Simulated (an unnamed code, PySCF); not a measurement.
Al(H)2(Cl)(OMe2) (C2H8AlClO), SMILES COC.[Cl][AlH2] (of its parts, which are bonded in the computed structure), neutral, multiplicity 1. Atoms are numbered in the order given.

```xyz
13

Al    -0.4601     0.3526     0.9139
H      0.7871     0.2060     1.8937
H     -1.9181    -0.0765     1.3769
Cl    -0.3379     2.0328    -0.4191
C      1.0324    -1.0001    -1.2543
O     -0.0942    -1.0981    -0.3764
C     -0.4482    -2.4326    -0.0114
H      0.8304    -1.5853    -2.1644
H      1.1439     0.0616    -1.5054
H      1.9373    -1.3751    -0.7488
H      0.3768    -2.9078     0.5445
H     -0.6750    -3.0099    -0.9210
H     -1.3420    -2.3663     0.6219
```
Charge 0, spin multiplicity 1.

Geometry: ωB97X-D3(BJ)/def2-SVP. The structure was generated by enumeration; whether it is a known compound was not checked.

Two levels are set side by side: PBE-D3(BJ)/def2-SVP (unnamed code) and ωB97X-D3(BJ)/def2-SVP (PySCF). Each level has its own optimised geometry; the coordinates shown are those of the second. Frequencies come from the Hessian of PySCF at each geometry. Differences are taken from unrounded values.

```
quantity                            ωB97X-D3(BJ)
----------------------------------  ------------
mean bond length (Å)                       1.397
bond Al1–Cl4 (Å)                           2.148
bond Al1–O6 (Å)                            1.976
bond C5–O6 (Å)                             1.432
bond O6–C7 (Å)                             1.428
bond Al1–H2 (Å)                            1.593
bond Al1–H3 (Å)                            1.589
bond C5–H8 (Å)                             1.101
bond C5–H9 (Å)                             1.097
bond C5–H10 (Å)                            1.102
bond C7–H11 (Å)                            1.103
bond C7–H12 (Å)                            1.101
bond C7–H13 (Å)                            1.097
highest harmonic wavenumber (cm⁻¹)          3224
mean harmonic wavenumber (cm⁻¹)             1318
zero-point energy (kcal/mol)               62.16
```

Task: What does PBE-D3(BJ) give, and how far is it from ωB97X-D3(BJ)? (An estimate is asked for; the answer gives what the named calculation found.)

Result: 
```json
[
 {"quantity": "mean bond length (Å)", "PBE-D3(BJ)": "1.408", "PBE-D3(BJ) minus ωB97X-D3(BJ)": "0.011"},
 {"quantity": "bond Al1–Cl4 (Å)", "PBE-D3(BJ)": "2.163", "PBE-D3(BJ) minus ωB97X-D3(BJ)": "0.015"},
 {"quantity": "bond Al1–O6 (Å)", "PBE-D3(BJ)": "2.006", "PBE-D3(BJ) minus ωB97X-D3(BJ)": "0.031"},
 {"quantity": "bond C5–O6 (Å)", "PBE-D3(BJ)": "1.438", "PBE-D3(BJ) minus ωB97X-D3(BJ)": "0.006"},
 {"quantity": "bond O6–C7 (Å)", "PBE-D3(BJ)": "1.434", "PBE-D3(BJ) minus ωB97X-D3(BJ)": "0.006"},
 {"quantity": "bond Al1–H2 (Å)", "PBE-D3(BJ)": "1.605", "PBE-D3(BJ) minus ωB97X-D3(BJ)": "0.012"},
 {"quantity": "bond Al1–H3 (Å)", "PBE-D3(BJ)": "1.602", "PBE-D3(BJ) minus ωB97X-D3(BJ)": "0.013"},
 {"quantity": "bond C5–H8 (Å)", "PBE-D3(BJ)": "1.109", "PBE-D3(BJ) minus ωB97X-D3(BJ)": "0.008"},
 {"quantity": "bond C5–H9 (Å)", "PBE-D3(BJ)": "1.105", "PBE-D3(BJ) minus ωB97X-D3(BJ)": "0.009"},
 {"quantity": "bond C5–H10 (Å)", "PBE-D3(BJ)": "1.111", "PBE-D3(BJ) minus ωB97X-D3(BJ)": "0.009"},
 {"quantity": "bond C7–H11 (Å)", "PBE-D3(BJ)": "1.111", "PBE-D3(BJ) minus ωB97X-D3(BJ)": "0.009"},
 {"quantity": "bond C7–H12 (Å)", "PBE-D3(BJ)": "1.109", "PBE-D3(BJ) minus ωB97X-D3(BJ)": "0.008"},
 {"quantity": "bond C7–H13 (Å)", "PBE-D3(BJ)": "1.106", "PBE-D3(BJ) minus ωB97X-D3(BJ)": "0.008"},
 {"quantity": "highest harmonic wavenumber (cm⁻¹)", "PBE-D3(BJ)": "3105", "PBE-D3(BJ) minus ωB97X-D3(BJ)": "-119"},
 {"quantity": "mean harmonic wavenumber (cm⁻¹)", "PBE-D3(BJ)": "1263", "PBE-D3(BJ) minus ωB97X-D3(BJ)": "-54"},
 {"quantity": "zero-point energy (kcal/mol)", "PBE-D3(BJ)": "59.60", "PBE-D3(BJ) minus ωB97X-D3(BJ)": "-2.56"}
]
```

Exact exchange shortens and stiffens bonds; PBE has none. Differences between two approximate levels are no errors against the true value.
